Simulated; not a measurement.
Results at the PBE0-D4/def2-TZVP geometry: LUMO energy (B3LYP/def2-TZVPP) -2.51 eV; HOMO–LUMO gap (PBE/def2-TZVPP) 1.78 eV; HOMO–LUMO gap (PBE0/def2-TZVPP) 4.14 eV.

Each molecule was computed in one conformer, which needn't be the lowest.

(1) Which molecule gave them?
A. `CB/C=C/Cl`
B. `C[Si@H]1O[C@@H]1N`
C. `[CH3][AlH][CH]=O`
D. `NB1NCO1`

Results:

(1) C. The others give `NB1NCO1`: 0.60, 5.70, 7.90; `C[Si@H]1O[C@@H]1N`: -0.05, 4.85, 7.01; `CB/C=C/Cl`: -2.14, 3.95, 5.94.

B3LYP here is the variant with VWN-RPA as its local correlation; programs differ in this.

Wall-clock times of runs on species here: PBE0-D4/def2-TZVP vibrational analysis (3 runs), 96 s to 2.8 min each. They ran on 2 to 4 threads of Arm Neoverse V1 or Arm Neoverse V2 (where recorded). Some shared hosts; development build.
